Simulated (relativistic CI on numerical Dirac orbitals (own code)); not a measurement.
# Radial parameters of Cn¹⁰²⁺

Computed by Dirac-Coulomb-Breit CI, orbitals from a KLI potential per configuration, QED by a radiative potential, unscaled Slater integrals (own radial code, finite nucleus).

Slater integrals F^k, G^k are unscaled and averaged over j, outside the closed core 1s2; ζ comes from projecting the Hamiltonian with its Breit term on Σ l·s of the shell.

- 2s2.2p5.3s: ζ(2p) = 5.9246e+07, G^1(2p,3s) = 283570 cm⁻¹; <r>(2p) = 0.03928, <r^2>(2p) = 0.001954, <r>(3s) = 0.09954, <r^2>(3s) = 0.0115 (bohr units).
- 2s2.2p5.3p: ζ(2p) = 5.9262e+07, F^2(2p,3p) = 678600, G^0(2p,3p) = 320000, G^2(2p,3p) = 310690, ζ(3p) = 1.6834e+07 cm⁻¹; <r>(2p) = 0.03928, <r^2>(2p) = 0.001955, <r>(3p) = 0.104, <r^2>(3p) = 0.01276 (bohr units).
- 2s2.2p5.3d: ζ(2p) = 5.9316e+07, F^2(2p,3d) = 777300, G^1(2p,3d) = 700060, G^3(2p,3d) = 402730, ζ(3d) = 1.8749e+06 cm⁻¹; <r>(2p) = 0.03928, <r^2>(2p) = 0.001954, <r>(3d) = 0.09582, <r^2>(3d) = 0.0106 (bohr units).

Averages of the first 10 configurations, taken without configuration mixing, which lowers the lowest level and can move excited configurations by several eV; other configurations of the list can lie among them:

| Configuration | Parity | States | Average energy above the lowest level (eV) |
| --- | --- | --- | --- |
| 2s2.2p6 | even | 1 | 3.5 |
| 2s2.2p5.3s | odd | 12 | 21907.4 |
| 2s2.2p5.3p | even | 36 | 24273.5 |
| 2s2.2p5.3d | odd | 60 | 25941.4 |
| 2s.2p6.3s | even | 4 | 30166.4 |
| 2s2.2p5.4s | odd | 12 | 31578.3 |
| 2s.2p6.3p | odd | 12 | 32518.1 |
| 2s2.2p5.4p | even | 36 | 32540.0 |
| 2s2.2p4.3s2 | even | 15 | 44033.6 |
| 2s2.2p5.4d | odd | 60 | 33220.2 |

The calculation behind this took 0.97 s (wall time) on one thread (processor not recorded).
